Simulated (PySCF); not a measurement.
Dipole moment (D) of eight halogen compounds: PBE beside r2SCAN, computed with PySCF for isolated molecules in the bases named; differences from unrounded values. The eight are the first of their class met in an unordered collection, after screening for sound electronic states; none was chosen by its value, except that the dipole had to exceed 0.05 D. Each molecule has one DFT geometry for both levels.

```json
[
 {"molecule": "C₄H₅FO, SMILES C1(C)=C(CO1)F", "basis": "def2-TZVP", "r2SCAN": "0.30", "PBE": "0.28", "difference": "-0.02"},
 {"molecule": "(Z)-1-chloropent-1-ene (C5H9Cl), SMILES CCC/C=C\\Cl", "basis": "def2-TZVP", "r2SCAN": "1.63", "PBE": "1.52", "difference": "-0.11"},
 {"molecule": "C4H2ClF, SMILES C#C/C(Cl)=C\\F", "basis": "def2-TZVP", "r2SCAN": "0.28", "PBE": "0.26", "difference": "-0.02"},
 {"molecule": "2-bromopropane (C3H7Br), SMILES CC(C)Br", "basis": "def2-TZVP", "r2SCAN": "2.42", "PBE": "2.27", "difference": "-0.15"},
 {"molecule": "C4H2BrF, SMILES C#C/C(F)=C\\Br", "basis": "def2-TZVP", "r2SCAN": "0.71", "PBE": "0.69", "difference": "-0.02"},
 {"molecule": "C3H2BrF, SMILES C(Br)(F)=C=C", "basis": "def2-TZVP", "r2SCAN": "1.82", "PBE": "1.70", "difference": "-0.12"},
 {"molecule": "(E)-2-bromo-1-fluoroprop-1-ene (C₃H₄BrF), SMILES C/C(Br)=C\\F", "basis": "def2-TZVP", "r2SCAN": "0.58", "PBE": "0.54", "difference": "-0.04"},
 {"molecule": "C5H5F, SMILES [C@H](F)(C#C)C=C", "basis": "def2-TZVP", "r2SCAN": "1.59", "PBE": "1.53", "difference": "-0.06"}
]
```

PBE lies below r2SCAN in 8 and above it in 0 of the eight; the mean signed difference is -0.07 and the largest -0.15 D.
